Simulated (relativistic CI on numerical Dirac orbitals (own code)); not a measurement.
Radial Dirac CI calculation of Fl12+: levels, rates and radial parameters.

Command:

```sh
python run_levels.py task.json out
```

Input:

```
atom Fl  Z=114  charge=12  electrons=102
nucleus A=290  rms_radius_fm=6.1036
hamiltonian dirac-coulomb  breit=on  qed=on  c_scale=1
orbitals kli  potential=per-configuration
slater_scale 1
correlation none
mixing on
configurations
  [Rn] 5f14 6d2
  [Rn] 5f14 6d 7s
  [Rn] 5f14 7s2
  [Rn] 5f14 6d 6f
  [Xe] 4f14 5d10 5f14 6s2 6p5 6d3
  [Rn] 5f14 6d 7p
  [Rn] 5f14 7s 7p
  [Rn] 5f14 6f2
  [Rn] 5f14 6f 7s
  [Rn] 5f14 6d 6g
  [Rn] 5f14 5g2
  [Rn] 5f14 5g 7s
  [Rn] 5f14 7p2
  [Rn] 5f14 5g 6d
  [Rn] 5f14 6d 7d
  [Rn] 5f14 6f 7p
  [Rn] 5f14 6d 8s
  [Xe] 4f14 5d10 5f14 6s2 6p5 6d 7s2
  [Rn] 5f14 5g 7p
  [Xe] 4f14 5d10 5f14 6s 6p6 6d3
  [Rn] 5f14 6g 7s
  [Rn] 5f14 6g2
  [Xe] 4f14 5d10 5f14 6s2 6p5 6d2 7s
  [Rn] 5f14 6d 8p
  [Rn] 5f13 6d 7s2
  [Rn] 5f14 6d 8d
  [Rn] 5f14 6d 9s
  [Rn] 5f14 5g 6g
  [Xe] 4f14 5d10 5f14 6p6 6d4
  [Xe] 4f14 5d10 5f14 6s 6p6 6d 7s2
end
```

Hardware: one thread of Neoverse-V1, on a shared host. Rates were computed among at most 487 levels.

Problem. How large is the problem, and how long does it take?

Solution. 576 determinants at the lowest M give 576 levels; 263 SCF iterations in all; about 5.5 s of CPU and 0.14 GiB at the peak.
